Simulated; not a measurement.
A geometry optimisation was started from the structure below. [GeH2]+, start shape: bent 120.

```xyz
3

Ge     0.0000     0.0000    -0.4910
H      1.2758     0.0000     0.2455
H     -1.2758     0.0000     0.2455
```
Charge +1, spin multiplicity 2.

Problem. What does the optimisation end at, by Hartree-Fock/def2-TZVP, unrestricted?

Solution. After 4 energy evaluations the energy has fallen by 6.64 kJ/mol and the intended bonds are there, in a shape that is bent, 121°. The end point (C2v): minimum.

Final distances Ge1–H2 1.532 Å, Ge1–H3 1.532 Å; angles at Ge1 121°.

At the end point <S²> = 0.76. Bonds are judged by distance (1.2 times the sum of covalent radii, 1.32 for bridging hydrogen, 1.5 where pieces are held stiffly; atoms across a flat four-ring of two O, N, S or halogen bridges, and doubly bridged s-block atoms, are not joined).
